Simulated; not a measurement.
Consider the ligand exchange at the Si–N bond: `CO[SiH2]N` + `O[SiH2]S` → `CO[SiH2]S[SiH2]O` + NH₃.

Program: an electronic-structure code. Geometries: PBE0-D4/def2-TZVP. ΔE: electronic, gas phase. CBS: MP2 limit from def2 TZ/QZ plus the TZ coupled-cluster correction, frozen cores. This one scheme is used for every species. Functionals use def2-TZVPP. One conformer a species, not always the lowest.

(1) Is it downhill or uphill in electronic energy at CCSD(T)/CBS, and by how much? (Estimate.)

(2) What do these levels give: ωB97M-V, B2PLYP, PBE, r2SCAN, HF/def2-QZVPP, HF/CBS(def2)? (Best estimate.)

Largest T1 diagnostic among the species: 0.012.

## Answers

(1) The calculation gave: Downhill: ΔE = -18.3 kJ/mol.

(2) Computed: ωB97M-V -16.4, B2PLYP -8.5, PBE -16.8, r2SCAN -18.0, HF/def2-QZVPP 10.6, HF/CBS(def2) 10.8 kJ/mol.

The D4 term adds −15.9 kJ/mol with B3LYP and −9.0 kJ/mol with PBE0; it sums over pairs of atoms, weighted by their polarisabilities, and B3LYP, whose exchange is more repulsive, gets the larger term. In def2-TZVPP, CCSD(T) changes the Hartree–Fock value by −25.4 kJ/mol (the triples alone add −5.7 kJ/mol) and MP2 changes it by −29.7 kJ/mol.

B3LYP here is the variant with VWN-RPA as its local correlation; programs differ in this.

Wall-clock times of runs on species here (4 to 14 atoms): PBE0-D4/def2-TZVPP single point (4 runs), 0.46 to 4.7 s each on 2 threads, plus one NVIDIA H100 GPU for one of the runs; PBE0-D4/def2-TZVP vibrational analysis (2 runs), 7.5 s to 1.9 min each on 2 threads. They ran on AMD EPYC 7571 or AMD EPYC 7R13. The hosts and some GPUs were shared, so the times are rough. The program was a development build.
